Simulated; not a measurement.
Start from `C=N[SiH](C)O` and change one atom or group to get `C[SiH](O)[SiH2]O`.

PBE0-D4/def2-TZVP geometries, multiplicity 1. Each molecule was computed in one conformer, which needn't be the lowest.

| property | `C=N[SiH](C)O` |
| --- | --- |
| HOMO–LUMO gap (B3LYP/def2-TZVPP) / eV | 5.76 |
| HOMO energy (B3LYP/def2-TZVPP) / eV | -6.81 |
| LUMO energy (PBE0/def2-TZVPP) / eV | -0.79 |
| size of the dipole moment (PBE/def2-TZVPP) / D | 1.25 |
| HOMO–LUMO gap (ωB97M-V/def2-TZVPP) / eV | 10.80 |
| LUMO energy (B3LYP/def2-TZVPP) / eV | -1.05 |

Task: Give the same properties after the change, and the shifts. (An estimate is asked.)

Result: the program gave:
```json
{"property": "HOMO–LUMO gap (B3LYP/def2-TZVPP) / eV", "`C[SiH](O)[SiH2]O`": "6.57", "shift": "0.81"}
{"property": "HOMO energy (B3LYP/def2-TZVPP) / eV", "`C[SiH](O)[SiH2]O`": "-7.39", "shift": "-0.58"}
{"property": "LUMO energy (PBE0/def2-TZVPP) / eV", "`C[SiH](O)[SiH2]O`": "-0.60", "shift": "0.19"}
{"property": "size of the dipole moment (PBE/def2-TZVPP) / D", "`C[SiH](O)[SiH2]O`": "1.70", "shift": "0.45"}
{"property": "HOMO–LUMO gap (ωB97M-V/def2-TZVPP) / eV", "`C[SiH](O)[SiH2]O`": "10.72", "shift": "-0.08"}
{"property": "LUMO energy (B3LYP/def2-TZVPP) / eV", "`C[SiH](O)[SiH2]O`": "-0.82", "shift": "0.23"}
```

With PBE0 the HOMO falls by 0.55 eV and the LUMO rises by 0.19 eV, so the gap widens by about 0.74 eV. PBE moves the HOMO by -0.75 eV and ωB97M-V by -0.27 eV. Dipoles are sizes alone; their direction can turn.

Positive LUMOs are unbound, so they and the gaps depend on the basis.

B3LYP here is the variant with VWN-RPA as its local correlation; programs differ in this.

Wall-clock times of runs on species here (12 to 13 atoms): PBE0-D4/def2-TZVPP single point (2 runs), 1.5 to 3.9 s each; B97M-V/def2-TZVPP single point, 3.5 s; wB97M-V/def2-TZVPP single point (2 runs), 5.5 to 14 s each; PBE0-D4/def2-TZVP relaxation (2 runs), 26 to 71 s each; PBE0-D4/def2-TZVP vibrational analysis, 1.9 min. They ran on 4 threads of Arm Neoverse V2 or Intel Xeon 6975P-C. The hosts were shared, and the program was a development build.
